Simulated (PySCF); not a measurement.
Someone meant to run CCSD/3-21G run with PySCF on C2H7S (SMILES CC[SH2+]), charge +1, singlet, geometry from GFN2-xTB.

PySCF was given this input:
```python
from pyscf import gto, scf, cc

mol = gto.M(
    atom='''
C     2.89403341    1.39017215    0.20209555
C     0.05152414    1.65291502    0.12945401
S    -1.42718457   -1.50494449   -0.34023196
H    -3.76332053   -0.96041757    0.54329516
H    -0.70050114    2.46114625    1.86453199
H    -0.55645469    2.77024825   -1.49059624
H     3.71941809    3.26854372    0.33747984
H     3.52124226    0.30772901    1.83204329
H     3.61783405    0.51211077   -1.50825340
H    -0.67661018   -2.53877146    1.87591359
''',
    basis='3-21g',
    charge=1,
    verbose=4,
)

mf = scf.RHF(mol)
mf.kernel()

mycc = cc.CCSD(mf)
mycc.kernel()
print('E(CCSD) = %.10f' % mycc.e_tot)
mf.analyze()
```

What the program printed (banner, timings and long lists left out):

```
PySCF version 2.14.0

[INPUT] verbose = 4
[INPUT] num. atoms = 10
[INPUT] num. electrons = 34
[INPUT] charge = 1
[INPUT] spin (= nelec alpha-beta = 2S) = 0
[INPUT] symmetry False subgroup None
[INPUT] Mole.unit = angstrom
[INPUT] Symbol           X                Y                Z      unit          X                Y                Z       unit  Magmom
[...]
nuclear repulsion = 61.6500914066604
number of shells = 31
number of NR pGTOs = 78
number of NR cGTOs = 45
basis = 3-21g
ecp = {}

******** <class 'pyscf.scf.hf.RHF'> ********
method = RHF
initial guess = minao
damping factor = 0
level_shift factor = 0
DIIS = <class 'pyscf.scf.diis.CDIIS'>
diis_start_cycle = 1
diis_space = 8
diis_damp = 0
SCF conv_tol = 1e-09
SCF conv_tol_grad = None
SCF max_cycles = 50
direct_scf = True
direct_scf_tol = 1e-13
Set gradient conv threshold to 3.16228e-05
Initial guess from minao.
init E= -471.504782867923
[...]
cycle= 1 E= -472.848844539402  delta_E= -1.34  |g|= 0.832  |ddm|=  2.2
[...]
cycle= 2 E= -471.358424936829  delta_E= 1.49  |g|= 2.03  |ddm|= 2.79
[...]
cycle= 3 E= -473.281263591722  delta_E= -1.92  |g|= 0.219  |ddm|= 2.11
[...]
cycle= 4 E= -473.303814776525  delta_E= -0.0226  |g|= 0.11  |ddm|= 0.346
[...]
cycle= 5 E= -473.31074319902  delta_E= -0.00693  |g|= 0.0356  |ddm|= 0.159
[...]
cycle= 6 E= -473.312642246478  delta_E= -0.0019  |g|= 0.0186  |ddm|= 0.107
[...]
cycle= 7 E= -473.312972524525  delta_E= -0.00033  |g|= 0.00905  |ddm|= 0.0351
[...]
cycle= 8 E= -473.313159445503  delta_E= -0.000187  |g|= 0.00401  |ddm|= 0.0349
[...]
cycle= 9 E= -473.313220715122  delta_E= -6.13e-05  |g|= 0.00202  |ddm|= 0.0222
[...]
cycle= 10 E= -473.313239988858  delta_E= -1.93e-05  |g|= 0.000987  |ddm|= 0.0134
[...]
cycle= 11 E= -473.313244670217  delta_E= -4.68e-06  |g|= 0.00049  |ddm|= 0.007
[...]
cycle= 12 E= -473.313245712795  delta_E= -1.04e-06  |g|= 0.000229  |ddm|= 0.00324
[...]
cycle= 13 E= -473.313245934584  delta_E= -2.22e-07  |g|= 7.42e-05  |ddm|= 0.00166
[...]
cycle= 14 E= -473.313245947941  delta_E= -1.34e-08  |g|= 4.55e-05  |ddm|= 0.00045
[...]
cycle= 15 E= -473.313245949325  delta_E= -1.38e-09  |g|= 1.67e-05  |ddm|= 0.0001
[...]
cycle= 16 E= -473.313245949767  delta_E= -4.42e-10  |g|= 7.32e-06  |ddm|= 6.87e-05
[...]
Extra cycle  E= -473.313245949815  delta_E= -4.81e-11  |g|= 5.17e-06  |ddm|= 1.57e-05
converged SCF energy = -473.313245949815

******** <class 'pyscf.cc.ccsd.CCSD'> ********
CC2 = 0
CCSD nocc = 17, nmo = 45
max_cycle = 50
direct = 0
conv_tol = 1e-07
[...]
cycle = 24  E_corr(CCSD) = -0.592111664922768  dE = -1.83304327e-06  norm(t1,t2) = 5.83736e-05
cycle = 25  E_corr(CCSD) = -0.592112743627929  dE = -1.07870516e-06  norm(t1,t2) = 4.39596e-05
cycle = 26  E_corr(CCSD) = -0.5921121546022  dE = 5.89025729e-07  norm(t1,t2) = 3.67895e-05
cycle = 27  E_corr(CCSD) = -0.592112141263126  dE = 1.33390746e-08  norm(t1,t2) = 3.0405e-05
cycle = 28  E_corr(CCSD) = -0.592110871827529  dE = 1.2694356e-06  norm(t1,t2) = 2.49698e-05
cycle = 29  E_corr(CCSD) = -0.592109845422287  dE = 1.02640524e-06  norm(t1,t2) = 2.00295e-05
cycle = 30  E_corr(CCSD) = -0.592109318157124  dE = 5.27265163e-07  norm(t1,t2) = 1.53699e-05
cycle = 31  E_corr(CCSD) = -0.592109119192714  dE = 1.9896441e-07  norm(t1,t2) = 1.2666e-05
cycle = 32  E_corr(CCSD) = -0.592109416139302  dE = -2.96946588e-07  norm(t1,t2) = 1.01271e-05
cycle = 33  E_corr(CCSD) = -0.592109949249163  dE = -5.33109862e-07  norm(t1,t2) = 8.03226e-06
cycle = 34  E_corr(CCSD) = -0.592110775302972  dE = -8.26053809e-07  norm(t1,t2) = 6.38725e-06
cycle = 35  E_corr(CCSD) = -0.592111420933525  dE = -6.45630553e-07  norm(t1,t2) = 5.07469e-06
cycle = 36  E_corr(CCSD) = -0.592111729196231  dE = -3.08262706e-07  norm(t1,t2) = 4.07214e-06
cycle = 37  E_corr(CCSD) = -0.592111824178732  dE = -9.4982501e-08  norm(t1,t2) = 3.30729e-06
CCSD converged
E(CCSD) = -473.9053577739934  E_corr = -0.5921118241787319
E(CCSD) = -473.9053577740
**** SCF Summaries ****
Total Energy =                        -473.313245949814700
Nuclear Repulsion Energy =              61.650091406660408
One-electron Energy =                 -769.153198174270187
Two-electron Energy =                  234.189860817795108
Two-electron Coulomb Energy =          269.976482041470092
DFT Exchange-Correlation Energy =      -35.786621223674985
HOMO-LUMO gap [eV] =                     5.164899734152696
**** MO energy ****
[...]
 ** Mulliken pop on meta-lowdin orthogonal AOs  **
 ** Mulliken pop  **
 ** Mulliken atomic charges  **
charge of    0C =      0.02946
charge of    1C =      0.03959
charge of    2S =     -0.24773
charge of    3H =      0.15633
charge of    4H =      0.08446
charge of    5H =      0.09032
charge of    6H =      0.23760
charge of    7H =      0.24340
charge of    8H =      0.24988
charge of    9H =      0.11670

WARN: System has nonzero charge 1; the dipole moment is origin-dependent.
Location of origin: [0. 0. 0.]

Dipole moment(X, Y, Z, Debye): 10.42809,  7.21199,  2.61381
```

Q: Why isn't this the intended calculation, and what should change?

A: Coordinates in bohr were typed where the program reads ångström. The run ends without an error, but with the wrong result: -473.90536 Eh against -474.92382 Eh for the correct input (639.1 kcal/mol). Signs: nuclear repulsion 61.65 Eh in place of 116.50 Eh. Mend: convert the coordinates to ångström or declare the unit.
```diff
     atom='''
-C     2.89403341    1.39017215    0.20209555
-C     0.05152414    1.65291502    0.12945401
-S    -1.42718457   -1.50494449   -0.34023196
-H    -3.76332053   -0.96041757    0.54329516
-H    -0.70050114    2.46114625    1.86453199
-H    -0.55645469    2.77024825   -1.49059624
-H     3.71941809    3.26854372    0.33747984
-H     3.52124226    0.30772901    1.83204329
-H     3.61783405    0.51211077   -1.50825340
-H    -0.67661018   -2.53877146    1.87591359
+C     1.53145653    0.73564742    0.10694436
+C     0.02726540    0.87468496    0.06850411
+S    -0.75523355   -0.79638233   -0.18004300
+H    -1.99146346   -0.50823109    0.28749942
+H    -0.37068924    1.30238251    0.98666784
+H    -0.29446314    1.46595224   -0.78878956
+H     1.96823129    1.72963885    0.17858664
+H     1.86336116    0.16284318    0.96947556
+H     1.91447533    0.27099735   -0.79813333
+H    -0.35804669   -1.34346000    0.99269072
 ''',
```
